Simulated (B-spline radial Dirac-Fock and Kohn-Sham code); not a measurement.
Md³⁰⁺: scattering cross sections and density moments

System: Md³⁰⁺, configuration [Xe] 4f14 5d3.

Input file task.json (cfg lists n, l and occupation; rrms is the nuclear radius in fm):

```json
{"items": [{
  "Z": 101,
  "q": 30,
  "cfg": [[1, 0, 2], [2, 0, 2], [2, 1, 6], [3, 0, 2], [3, 1, 6], [3, 2, 10], [4, 0, 2], [4, 1, 6], [4, 2, 10], [4, 3, 14], [5, 0, 2], [5, 1, 6], [5, 2, 3]],
  "A": 258,
  "rrms": 5.8921,
  "do": ["scatter"],
  "s": [0.0, 0.04, 0.05, 0.06, 0.08, 0.1, 0.12, 0.16, 0.2, 0.25, 0.32, 0.41, 0.52, 0.66, 0.84, 1.07, 1.37, 1.74, 2.21, 2.81, 3.58, 4.56, 5.8],
  "pz": [0, 0.1, 0.2, 0.3, 0.4, 0.5, 0.6, 0.8, 1.0, 1.2, 1.4, 1.6, 1.8, 2.0, 2.5, 3.0, 4.0, 5.0, 7.0, 10.0, 15.0, 20.0, 30.0, 40.0, 60.0, 100.0],
  "hv_scatter": [5000, 10000, 17479.3, 20000, 30000, 50000, 200000, 500000]
}]}
```

Launch: `python xray_run.py task.json out`

Level of theory: Dirac-Fock densities; a radial finite-basis atomic code.

```
Sum of ⟨r⟩                          : 18.62 bohr
Sum of ⟨r²⟩                         : 7.850 bohr²
Sum of ⟨1/r⟩                        : 906.50 per bohr
Langevin diamagnetic susceptibility : -6.22 × 10⁻⁶ cm³/mol
Lamb shielding (α²/3)Σ⟨1/r⟩         : 16090 ppm
```

Coherent scattering is the Thomson cross section weighted by f₀², without anomalous dispersion; incoherent scattering is Klein-Nishina weighted by S. The Lamb formula is the non-relativistic shielding expression. Electron correlation is left out.

```
hν (keV)  coherent (b)  incoherent (b)  incoherent per electron (b)
       5          2963           2.173                       0.0306
      10          2220           6.105                       0.0860
 17.4793          1389           11.33                        0.160
      20          1203           12.75                        0.180
      30         732.9           17.13                        0.241
      50         364.1           22.44                        0.316
     200         37.64           25.22                        0.355
     500         7.151           19.60                        0.276
```

Incoherent scattering overtakes coherent scattering between 200 and 500 keV.

Values without a named source are computed, but for edge energies of neutral atoms, which are taken from tables.
